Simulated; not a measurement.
Computed with an electronic-structure code on PBE0-D4/def2-TZVP structures; ΔE is electronic, products minus reactants. CCSD(T)/CBS is the MP2 limit (def2-TZVPP, def2-QZVPP) plus CCSD(T) − MP2 in def2-TZVPP, frozen cores. Functionals use def2-TZVPP. For Ge outer-core shells are correlated without core-valence functions, which leaves a few kJ/mol of doubt a bond. Scalar relativity is left out up to krypton. Each species was taken in one conformer, which may not be the lowest.

Reaction (ligand exchange at a Ge–S bond): `C=C[SiH2][S][GeH3]` + `OC(F)(F)F` → `FC(F)(F)[O][GeH3]` + `C=C[SiH2]S`

`C=C[SiH2][S][GeH3]`:

```xyz
13

C     0.508   -0.156    1.900
C     1.305   -0.515    0.898
Si    0.699   -1.192   -0.724
S    -1.412   -0.986   -0.944
Ge   -1.520    1.239   -1.019
H    -0.572   -0.243    1.823
H     0.898    0.232    2.837
H     2.382   -0.409    1.030
H     0.971   -2.649   -0.830
H     1.405   -0.495   -1.833
H    -1.823    1.799    0.378
H    -0.180    1.788   -1.531
H    -2.662    1.586   -1.984
```

`OC(F)(F)F`:

Cartesian coordinates in Å:
```
O -0.332 -0.529 -0.895
C 0.198 0.205 0.094
F -0.708 1.002 0.677
F 1.157 0.958 -0.410
F 0.719 -0.554 1.068
H -1.034 -1.082 -0.534
```

`FC(F)(F)[O][GeH3]`:

```xyz
9

F    -0.183   -1.508    2.041
C     0.305   -0.760    1.057
F     0.776    0.380    1.610
F     1.377   -1.400    0.558
O    -0.623   -0.535    0.147
Ge   -0.430    0.746   -1.130
H    -0.763    2.088   -0.475
H     1.009    0.677   -1.645
H    -1.468    0.312   -2.163
```

`C=C[SiH2]S`:

Z-matrix (Å, degrees):
```
Si
C 1 1.854
S 1 2.141 2 112.0
H 1 1.487 2 107.7 3 -123.2
H 1 1.485 2 112.2 3 115.4
C 2 1.331 1 122.0 3 120.2
H 2 1.088 1 119.2 3 -58.7
H 3 1.344 1 94.5 2 -57.1
H 6 1.087 2 121.6 1 0.6
H 6 1.086 2 122.3 1 -179.5
```

| species | r2SCAN-D4 energy (Eh) |
| --- | --- |
| `C=C[SiH2][S][GeH3]` | -2845.67599 |
| `OC(F)(F)F` | -413.49104 |
| `FC(F)(F)[O][GeH3]` | -2491.69977 |
| `C=C[SiH2]S` | -767.46004 |

Q: Work out ΔE.

A: ΔE = (-2491.69977) + (-767.46004) − (-2845.67599) − (-413.49104) = 0.00722 Eh = +19.0 kJ/mol. CCSD(T)/CBS gives +20.1 kJ/mol.

Q: What do rigid-rotor, harmonic-oscillator terms from PBE0-D4/def2-TZVP frequencies (298.15 K, 1 bar) make of the CCSD(T)/CBS value? (Estimate.)

A: The calculation gave: ΔZPE = -7.8 kJ/mol, ΔH = +12.5 kJ/mol, ΔS = 7 J/(mol·K), ΔG = +10.6 kJ/mol. Modes under 50 cm⁻¹ make the entropy rough.

Largest T1 diagnostic among the species: 0.012.

From BLYP to BHLYP (50 % exact exchange), in def2-TZVPP and without D4, ΔE moves by +3.5 kJ/mol. In def2-TZVPP, CCSD(T) changes the Hartree–Fock value by +15.8 kJ/mol (the triples alone add +2.8 kJ/mol) and MP2 changes it by +20.6 kJ/mol. The D4 term adds +9.8 kJ/mol with B3LYP and +5.5 kJ/mol with PBE0; it sums over pairs of atoms, weighted by their polarisabilities, and B3LYP, whose exchange is more repulsive, gets the larger term.

B3LYP here is the variant with VWN-RPA as its local correlation; programs differ in this.

Wall times of runs on species here (6 to 13 atoms): PBE0-D4/def2-TZVPP single point (4 runs), 1.6 to 4.7 s each on 2 to 4 threads, plus one NVIDIA H100 GPU for one of the runs; r2SCAN-D4/def2-TZVPP single point (4 runs), 2.7 to 7.5 s each on 2 to 4 threads, plus one NVIDIA H100 GPU for one of the runs; MP2/def2-QZVPP single point (4 runs), 7.5 to 32 s each on 2 to 4 threads, plus one NVIDIA H100 GPU for one of the runs; PBE0-D4/def2-TZVP relaxation (4 runs), 16 to 54 s each on 2 to 4 threads, plus one NVIDIA H100 GPU for one of the runs; CCSD(T)/def2-TZVPP single point (4 runs), 11 s to 6.7 min each on 2 to 4 threads, plus one NVIDIA H100 GPU for one of the runs; PBE0-D4/def2-TZVP vibrational analysis (4 runs), 60 s to 3.6 min each on 2 to 4 threads, plus one NVIDIA H100 GPU for one of the runs. The processor was Arm Neoverse V1 (where recorded). Some hosts and some GPUs were shared, so the times are rough. The program was a development build.
